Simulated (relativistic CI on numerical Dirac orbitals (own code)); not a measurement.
Method of calculation: Dirac-Coulomb-Breit CI, orbitals from a KLI potential per configuration, model QED, unscaled Slater integrals (own radial code, finite nucleus).

The strongest absorption lines from the ground level of an ion, among the configurations computed and to levels below about 44600 eV (vacuum wavelength in Å, gf): 0.3461 (0.21), 0.4259 (0.12), 0.4321 (0.84), 0.4657 (0.29), 0.4781 (0.027), 1.3803 (0.54).

Which ion is it?
A. Fl108+
B. Cf92+
C. Sg100+
D. Th84+

C. Sg100+ has 6 electrons and the ground level 2s2 2p2 3P_0; the strongest line goes to 2s2 2p 3d 3D°_1. The pattern of lines fixes the number of electrons, and along that sequence the line energies rise steadily with the charge (about as its square where n changes within one kind of shell, about linearly where n is kept but much faster in heavy ions where fine structure, which grows about as Z⁴, sets the gap, and irregularly where shells cross), which fixes Z. Configurations outside the model, such as inner-shell arrays, can give stronger lines. At this charge energies of transitions that change n are usually good to better than 1 %, and those within a shell (Δn = 0) to a few per cent.

LS names give the leading component of a level, which can be under half, so a name can repeat, a term be missing and a line seem to break the LS rules.

The run behind this took 1.3 s of wall time on one thread (processor not recorded).
